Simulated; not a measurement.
Reaction (redistribution): `[CH3][Ge]([SiH3])([Cl])[Cl]` + `ClB(Cl)Cl` → `[SiH3][Ge]([Cl])([Cl])[Cl]` + `CB(Cl)Cl`

Program: an electronic-structure code. Geometries: PBE0-D4/def2-TZVP. ΔE: electronic, gas phase. CCSD(T)/CBS adds triple-zeta CCSD(T) − MP2 to the extrapolated MP2 energy (def2 sets, frozen cores). This one scheme is used for every species. DFT in def2-TZVPP. B3LYP here is the variant with VWN-RPA as its local correlation; programs differ in this. For Ge outer-core shells are correlated without core-valence functions, which leaves a few kJ/mol of doubt a bond. Scalar relativity is left out up to krypton.

`[CH3][Ge]([SiH3])([Cl])[Cl]`:

Z-matrix (Å, degrees):
```
C
Ge 1 1.939
H 1 1.091 2 109.7
H 1 1.091 2 109.7 3 -120.6
H 1 1.090 2 108.8 3 119.7
Si 2 2.384 1 120.8 3 60.3
Cl 2 2.164 1 107.1 3 -176.7
Cl 2 2.164 1 107.1 3 -62.7
H 6 1.482 2 107.9 1 179.9
H 6 1.485 2 108.8 1 -60.0
H 6 1.485 2 108.9 1 59.8
```

`ClB(Cl)Cl`:

Z-matrix (Å, degrees):
```
B
Cl 1 1.737
Cl 1 1.737 2 120.0
Cl 1 1.737 2 120.0 3 -180.0
```

`[SiH3][Ge]([Cl])([Cl])[Cl]`:

```xyz
8

Si   -1.034    0.005   -0.829
Ge    0.825   -0.005    0.662
Cl    0.598    1.441    2.227
Cl    1.085   -1.913    1.604
Cl    2.659    0.448   -0.349
H    -1.117    1.362   -1.418
H    -2.241   -0.317   -0.032
H    -0.776   -1.022   -1.865
```

`CB(Cl)Cl`:

```xyz
7

C    -0.630   -0.367    0.206
B     0.687    0.347   -0.198
Cl    1.394    0.119   -1.784
Cl    1.494    1.449    0.898
H    -1.465    0.284   -0.087
H    -0.770   -1.314   -0.318
H    -0.711   -0.518    1.283
```

```tsv
level	ΔE (kcal/mol)	difference from CCSD(T)/CBS
PBE-D4	-2.5	-0.3
revPBE-D4	-2.3	-0.1
B3LYP-D4	-3.7	-1.5
r2SCANh-D4	-3.1	-0.9
CAM-B3LYP-D4	-3.6	-1.4
B2PLYP	-3.0	-0.8
r2SCAN	-3.1	-0.9
MP2/def2-TZVPP	-1.2	1.0
HF/def2-QZVPP	-6.1	-3.9
MP2/CBS(def2)	-1.6	0.6
CCSD(T)/CBS	-2.2	0
```

Largest T1 diagnostic among the species: 0.011.

Leaving LDA and LC-ωPBE aside and taking each functional with its dispersion term where it has one, the values, not all of them listed here, spread over 2.2 kcal/mol, from BHLYP-D4 to revPBE-D4. At CCSD(T), def2-SVP lies +1.7 kcal/mol from the extrapolated value and def2-TZVPP +0.4 kcal/mol.

CCSD(T)/CBS has its own doubt, a few kJ/mol and more with outer-core shells, so smaller differences from it don't rank the levels.

Wall-clock times of runs on species here (4 to 11 atoms): LC-wPBE/def2-TZVPP single point (3 runs), 1.4 to 5.5 s each on 2 to 4 threads, plus one NVIDIA H100 GPU for one of the runs; CAM-B3LYP-D4/def2-TZVPP single point (4 runs), 1.9 to 6.5 s each on 2 to 4 threads, plus one NVIDIA H100 GPU for one of the runs; MP2/def2-QZVPP single point (3 runs), 8.5 to 26 s each on 2 to 4 threads, plus one NVIDIA H100 GPU for one of the runs; PBE0-D4/def2-TZVP vibrational analysis (4 runs), 16 s to 3 min each on 2 to 4 threads, plus one NVIDIA H100 GPU for one of the runs. They ran on AMD EPYC 7R13 or Arm Neoverse V1 (where recorded). Some hosts and some GPUs were shared, so the times are rough. The program was a development build.
